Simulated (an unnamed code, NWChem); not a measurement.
Worked example: vertical ionisation energy of CH3F3Si (methyltrifluorosilane)

The species is CH3F3Si (8 atoms), meant as a singlet with charge 0. As SMILES, `C[Si](F)(F)F`. Geometry: relaxed at PBE0-D4/def2-TZVP.

```tsv
atom	x (Å)	y (Å)	z (Å)
C	-0.8053	-0.1827	0.5240
Si	0.7028	0.1415	-0.4564
F	1.9734	-0.5472	0.1792
F	0.5694	-0.4030	-1.9324
F	1.0140	1.6860	-0.5578
H	-1.0022	-1.2552	0.5795
H	-0.6903	0.1999	1.5401
H	-1.6698	0.3037	0.0679
```

Both states at this one shape; open shells run unrestricted unless said. 1 Eh = 27.2114 eV.

| level | program | singlet CH3F3Si (Eh) | doublet CH3F3Si+ (Eh) |
| --- | --- | --- | --- |
| BLYP/6-31G* (spherical functions) | unnamed code | -629.050386 | -628.607753 |
| B3LYP/6-31++G** (spherical functions) | NWChem | -629.164598 | -628.687595 |
| PBE-QIDH/6-31G* (spherical functions), 9 core orbitals frozen | unnamed code | -628.439593 | -627.957597 |
| RPA@PBE/6-31G* (spherical functions), 9 core orbitals frozen | unnamed code | -628.097855 | -627.635892 |

Task: Work out the vertical ionisation energy at each level.

Result: 
1. BLYP/6-31G* (spherical functions): -628.607753 − (-629.050386) = 0.442633 Eh = 12.04 eV.
2. B3LYP/6-31++G** (spherical functions): -628.687595 − (-629.164598) = 0.477003 Eh = 12.98 eV.
3. PBE-QIDH/6-31G* (spherical functions): -627.957597 − (-628.439593) = 0.481996 Eh = 13.12 eV.
4. RPA@PBE/6-31G* (spherical functions): -627.635892 − (-628.097855) = 0.461963 Eh = 12.57 eV.

No measured value is set beside it here; the levels span 12.04 to 13.12 eV.

Wall-clock times with 8 atoms in the input: unnamed code (6 runs), 6 to 30 s each on one thread of Arm Neoverse V1. The hosts were shared, so the times are rough. The unnamed code was a development build.
